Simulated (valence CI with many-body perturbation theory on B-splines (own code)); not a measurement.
**Og³⁵⁺: calculated level list**

Method: valence CI with perturbative core correlation (CI+MBPT): five valence electrons over a frozen Dirac-Fock core [Xe] 4f14 5d10, a basis of 7 s, 7 p, 7 d, 7 f, 4 g, 2 h functions for each j, with the one-electron correlation potential Σ1 (screened to all orders), the two-electron term Σ2, the three-electron term Σ3, Breit, model QED; selected single and double excitations, second order for the rest, scaled by the run's own slope (own B-spline code, finite nucleus).

No measured spectrum was set against this ion. As an estimate, large intervals hold to a few tenths of a per cent, small ones and those within an open d or f shell to about a per cent. Among the levels kept, up to 770 cm⁻¹ of a level comes from second order outside the variational space, and about a tenth of that is noise between levels of different J, which matters for small intervals. The start configuration was taken from a lighter ion of the sequence.

Levels 91 to 135 of 214, with energies above the lowest level, (5f5/2^5) J=5/2. "Leading %" is the weight of the configuration and term that name the level; weights of strongly mixed levels are sums over their largest components and can fall short. In the jj column 3d3/2^4 stands for four electrons in 3d with j = 3/2. Lifetimes count E1, E2, E3, M1 and M2 decay at the calculated energies, and are blank where another channel may lead or the interval is too uncertain; long ones can be off by a factor of two.

| No. | Configuration | Term | J | E (cm⁻¹) | Leading % | Leading jj | Second component | Lifetime |
| --- | --- | --- | --- | --- | --- | --- | --- | --- |
| 91 | 5f5 | 4D° | 5/2 | 283080 | 29 | 5f5/2^3 5f7/2^2 (77 %) | 17 % 5f5 4F° | 22.4 μs |
| 92 | 5f5 | 2I° | 13/2 | 283330 | 30 | 5f5/2^2 5f7/2^3 (49 %) | 21 % 5f5 6H° | 45.2 μs |
| 93 | 5f5 | 4F° | 9/2 | 284570 | 26 | 5f5/2^3 5f7/2^2 (88 %) | 23 % 5f5 4H° | 64.9 μs |
| 94 | 5f5 | 2F° | 7/2 | 284690 | 32 | 5f5/2^3 5f7/2^2 (74 %) | 21 % 5f5 4F° | 69.1 μs |
| 95 | 5f5 | 2K° | 15/2 | 285270 | 25 | 5f5/2^2 5f7/2^3 (64 %) | 20 % 5f5 6H° | 37.0 μs |
| 96 | 5f5 | 2H° | 11/2 | 286120 | 30 | 5f5/2^3 5f7/2^2 (83 %) | 22 % 5f5 4H° | 74.2 μs |
| 97 | 5f5 | 4F° | 5/2 | 288430 | 33 | 5f5/2^3 5f7/2^2 (61 %) | 19 % 5f5 2F° | 18.5 μs |
| 98 | 5f5 | 2K° | 13/2 | 289320 | 31 | 5f5/2^3 5f7/2^2 (56 %) | 18 % 5f5 2I° | 48.8 μs |
| 99 | 5f5 | 4H° | 7/2 | 289890 | 24 | 5f5/2^2 5f7/2^3 (84 %) | 18 % 5f5 6F° | 17.9 μs |
| 100 | 5f4 6s | 6G | 9/2 | 290380 | 20 | 5f5/2^3 5f7/2 6s (82 %) | 16 % 5f4 6s 4G | 4.03 μs |
| 101 | 5f5 | 4F° | 5/2 | 291090 | 36 | 5f5/2^2 5f7/2^3 (67 %) | 26 % 5f5 4G° | 18.2 μs |
| 102 | 5f5 | 2P° | 3/2 | 291520 | 25 | 5f5/2^3 5f7/2^2 (71 %) | 24 % 5f5 4D° | 2.58 μs |
| 103 | 5f5 | 4G° | 9/2 | 293800 | 23 | 5f5/2^2 5f7/2^3 (85 %) | 19 % 5f5 2G° | 22.9 μs |
| 104 | 5f4 6s | 4G | 7/2 | 294480 | 19 | 5f5/2^3 5f7/2 6s (85 %) | 16 % 5f4 6s 4F | 3.51 μs |
| 105 | 5f4 6s | 2P | 1/2 | 295410 | 35 | 5f5/2^3 5f7/2 6s (92 %) | 34 % 5f4 6s 4D | 1.05 μs |
| 106 | 5f4 6s | 4H | 13/2 | 295550 | 34 | 5f5/2^3 5f7/2 6s (89 %) | 20 % 5f4 6s 2I | 2.73 μs |
| 107 | 5f5 | 4K° | 17/2 | 296330 | 41 | 5f5/2^2 5f7/2^3 (94 %) | 33 % 5f5 4M° | 36.5 μs |
| 108 | 5f4 6s | 4H | 11/2 | 296640 | 20 | 5f5/2^3 5f7/2 6s (86 %) | 14 % 5f4 6s 6G | 6.06 μs |
| 109 | 5f3 6s2 | 4I° | 9/2 | 297390 | 33 | 5f5/2^3 6s^2 (54 %) | 18 % 5f3 6s2 2H° | 64.5 μs |
| 110 | 5f5 | 4D° | 3/2 | 297640 | 37 | 5f5/2^2 5f7/2^3 (83 %) | 23 % 5f5 6F° | 7.00 μs |
| 111 | 5f4 6s | 6D | 5/2 | 297920 | 39 | 5f5/2^3 5f7/2 6s (80 %) | 15 % 5f4 6s 4F | 1.53 μs |
| 112 | 5f5 | 4M° | 19/2 | 298670 | 61 | 5f5/2^2 5f7/2^3 (98 %) | 23 % 5f5 2M° | 43.1 μs |
| 113 | 5f5 | 4P° | 1/2 | 299890 | 35 | 5f5/2^3 5f7/2^2 (58 %) | 33 % 5f5 4D° | 9.53 μs |
| 114 | 5f5 | 4G° | 9/2 | 301740 | 25 | 5f5/2^2 5f7/2^3 (88 %) | 23 % 5f5 4I° | 24.9 μs |
| 115 | 5f5 | 4P° | 1/2 | 303060 | 49 | 5f5/2^2 5f7/2^3 (75 %) | 35 % 5f5 4D° | 14.8 μs |
| 116 | 5f5 | 4K° | 15/2 | 303750 | 52 | 5f5/2^2 5f7/2^3 (93 %) | 20 % 5f5 4L° | 35.7 μs |
| 117 | 5f5 | 4M° | 21/2 | 305990 | 52 | 5f5/2^2 5f7/2^3 (97 %) | 47 % 5f5 2O° | 59.3 μs |
| 118 | 5f5 | 2G° | 7/2 | 306240 | 27 | 5f5/2^3 5f7/2^2 (68 %) | 26 % 5f5 2F° | 1.83 μs |
| 119 | 5f5 | 4L° | 19/2 | 306900 | 50 | 5f5/2^2 5f7/2^3 (99 %) | 32 % 5f5 2N° | 49.1 μs |
| 120 | 5f5 | 6F° | 11/2 | 307060 | 27 | 5f5/2^2 5f7/2^3 (81 %) | 18 % 5f5 2H° |  |
| 121 | 5f4 6s | 2I | 11/2 | 307770 | 23 | 5f5/2^3 5f7/2 6s (85 %) | 17 % 5f4 6s 4K | 1.86 μs |
| 122 | 5f4 6s | 2G | 7/2 | 309640 | 20 | 5f5/2^3 5f7/2 6s (87 %) | 13 % 5f4 6s 6D | 1.49 μs |
| 123 | 5f4 6s | 6I | 13/2 | 310090 | 51 | 5f5/2^2 5f7/2^2 6s (86 %) | 18 % 5f4 6s 2K | 6.42 μs |
| 124 | 5f5 | 4G° | 5/2 | 310760 | 23 | 5f5/2^2 5f7/2^3 (89 %) | 17 % 5f5 2D° | 14.9 μs |
| 125 | 5f5 | 4H° | 13/2 | 311560 | 39 | 5f5/2^2 5f7/2^3 (95 %) | 36 % 5f5 2K° | 33.6 μs |
| 126 | 5f5 | 4K° | 11/2 | 312590 | 23 | 5f5/2^2 5f7/2^3 (94 %) | 20 % 5f5 4G° |  |
| 127 | 5f5 | 2M° | 17/2 | 312990 | 41 | 5f5/2^2 5f7/2^3 (97 %) | 36 % 5f5 2L° | 68.6 μs |
| 128 | 5f5 | 4D° | 7/2 | 313440 | 35 | 5f5/2^2 5f7/2^3 (83 %) | 35 % 5f5 4F° | 30.2 μs |
| 129 | 5f5 | 2H° | 9/2 | 315280 | 32 | 5f5/2^3 5f7/2^2 (59 %) | 25 % 5f5 2G° | 11.4 μs |
| 130 | 5f5 | 4H° | 7/2 | 316050 | 26 | 5f5/2^2 5f7/2^3 (82 %) | 19 % 5f5 4G° | 12.3 μs |
| 131 | 5f4 6s | 2H | 9/2 | 316180 | 24 | 5f5/2^3 5f7/2 6s (87 %) | 22 % 5f4 6s 4I | 1.32 μs |
| 132 | 5f3 6s2 | 2D° | 3/2 | 316500 | 29 | 5f5/2^3 6s^2 (61 %) | 19 % 5f3 6s2 4F° | 5.04 μs |
| 133 | 5f4 6s | 6I | 11/2 | 316620 | 32 | 5f5/2^2 5f7/2^2 6s (90 %) | 23 % 5f4 6s 4I | 6.96 μs |
| 134 | 5f4 6s | 4D | 3/2 | 317310 | 32 | 5f5/2^3 5f7/2 6s (87 %) | 19 % 5f4 6s 4F | 598 ns |
| 135 | 5f5 | 2D° | 3/2 | 318020 | 25 | 5f5/2^2 5f7/2^3 (89 %) | 22 % 5f5 6P° | 23.2 μs |

Where two levels of one J and parity lie close, their mixing, g and order are uncertain.

Timing: the run behind this took 21 min of wall time on one thread of Intel Xeon at 2.3 GHz. The host was shared with other jobs.
